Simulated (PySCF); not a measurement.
Cartesian coordinates in Å; atom numbers follow the order of the lines, from 1:
```xyz
17

C    -0.311    2.724   -0.111
C    -0.124    1.464   -0.401
C     0.841    0.341   -0.428
C     1.358   -0.193    0.849
O     0.845   -0.112    1.932
O     2.538   -0.822    0.659
C    -0.663    0.170   -0.791
O    -1.528   -0.491    0.052
C    -1.448   -1.895   -0.043
H     0.498    3.351    0.224
H    -1.284    3.177   -0.194
H     1.550    0.263   -1.243
H     2.872   -1.155    1.507
H    -0.835   -0.026   -1.853
H    -1.670   -2.235   -1.062
H    -2.191   -2.290    0.646
H    -0.455   -2.257    0.246
```

Computational details: NMR shieldings at PBE0/pcSseg-1/GIAO, geometry: GFN2-xTB, in PySCF 2.14.0 with density-fitted response routines (one computed conformer, equivalent nuclei averaged, in vacuum, no relativistic terms).

Q: Predict the 2D correlation tables (HSQC, COSY, HMBC).

A: 

HSQC (one-bond C–H):
| δH | δC |
| --- | --- |
| 6.25 (H11) | 117.4 (C1) |
| 6.07 (H10) | 117.4 (C1) |
| 3.97 (H14) | 64.6 (C7) |
| 3.49 (H15/H16/H17) | 60.3 (C9) |
| 2.27 (H12) | 25.8 (C3) |

COSY cross peaks (H two or three bonds apart, from the bond graph; peaks can be absent where the dihedral angle is near 90°):
| δH | δH |
| --- | --- |
| 6.25 (H11) | 6.07 (H10) |
| 3.97 (H14) | 2.27 (H12) |

HMBC (two and three bonds, from the bond graph):
| δH | δC |
| --- | --- |
| 6.25 (H11) | 141.4 (C2), 64.6 (C7), 25.8 (C3) |
| 6.07 (H10) | 141.4 (C2), 64.6 (C7), 25.8 (C3) |
| 3.97 (H14) | 173.6 (C4), 141.4 (C2), 117.4 (C1), 60.3 (C9), 25.8 (C3) |
| 3.49 (H15/H16/H17) | 64.6 (C7) |
| 2.27 (H12) | 173.6 (C4), 141.4 (C2), 117.4 (C1), 64.6 (C7) |

Scale: 1H (σ = 31.72 ppm), 13C (σ = 186.93 ppm) against TMS (reference shieldings calculated alike).

Short H···H contacts in this conformer between protons four or more bonds apart (candidates for NOE cross peaks, intensity ∝ r⁻⁶): H14···H15 2.49 Å.

Exchangeable OH/NH protons stand at their gas-phase positions; hydrogen bonding in a real sample shifts them, mostly to higher δ. Shifts are as computed. Against solution values, carbons near 30 ppm lie about +3 ppm off and those near 130 ppm about +5 ppm. Of 1211 compounds with measured shifts, 218 miss one by over three times the rms of a fit or turn the order of signals round; such compounds aren't used in these exercises. The C=O carbon of an acid or of an amide with N–H lies up to 10 ppm further downfield in solution, through hydrogen bonding that the calculation lacks.

The PBE0/pcSseg-1 NMR shielding run behind this (17 atoms in its input) took 52 s (wall time) on one thread of Intel Xeon Platinum 8259CL, with a peak memory of 0.9 GiB. The host was shared with other jobs.
